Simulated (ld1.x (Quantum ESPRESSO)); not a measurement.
# Am (Z = 95): excitation energies, all-electron against TM

| Item | Value |
| --- | --- |
| Element | americium |
| Generator | ld1.x (Quantum ESPRESSO) 7.5 |
| Type | norm-conserving Troullier–Martins (Kleinman–Bylander form) |
| Functional | revPBE |
| Relativity | fully relativistic |
| Frozen core | [Xe] 4f14 5d10 6s2 |
| Valence charge | 15 |
| Reference configuration | 5f7 6p6 6d0 7s2 7p0 |
| Partial waves | 7s (bound): rc 3.10 bohr; 6p (bound): rc 2.15 bohr; 6d (bound, empty): rc 4.20 bohr; 5f (bound): rc 1.35 bohr |
| Local potential | all-electron potential smoothed inside 2.70 bohr (lloc = -1) |
| Core correction | a·sin(br)/r model core inside 0.80 bohr |

Open shells are filled in proportion to 2j + 1 (rel_dist='average').

Energies are relative to the spin-unpolarised reference configuration 5f7 6p6 6d0 7s2 7p0; without spin polarisation the order of configurations can differ from experiment. Not all tests gave a result: 1 of 7 tests not solved or not reliable. The frozen-core shift is the all-electron ΔE with the core orbitals held at their reference shape minus the fully relaxed ΔE.

| valence configuration | charge | ΔE all-electron (eV) | error AE − PS (meV) | frozen-core shift (meV) |
| --- | --- | --- | --- | --- |
| 5f7 6p6 6d0 7s1 7p0 | +1 | 6.315 | -5.2 | +0.5 |
| 5f7 6p6 6d0 7s0 7p0 | +2 | 18.065 | -33 | +1.8 |
| 5f6 6p6 6d0 7s0 7p0 | +3 | 40.443 | -162 | +82 |
| 5f5 6p6 6d0 7s0 7p0 | +4 | 77.083 | -1260 | +466 |
| 5f8 6p6 6d0 7s0 7p0 | +1 | 8.000 | -292 | +36 |
| 5f7 6p6 6d0 7s1.5 7p0 | +0.5 | 2.521 | -1.1 | +0.2 |

Levels in the configuration 5f6 6p6 6d0 7s0 7p0:

```tsv
level	all-electron (eV)	pseudo (eV)
5f j=5/2	-29.970	-30.512
5f j=7/2	-28.693	-29.215
6p j=1/2	-57.217	-57.576
6p j=3/2	-45.819	-45.992
```

These tests converged, but a pseudo level misses the all-electron one widely, so the file describes the atom poorly there or has found another state: 5f6 6p6 6d0 7s0 7p0: empty 7s by 4.3 eV (a node warning on the way).

Note: ghost states, extra bound levels that the all-electron valence spectrum of the same l lacks: p3/2 at -93.1 eV, s at -25.3 eV. A true bound ghost makes a file unfit for plane-wave use.

Cost: the run behind this took 4.5 s (wall time) on one thread (processor not recorded).
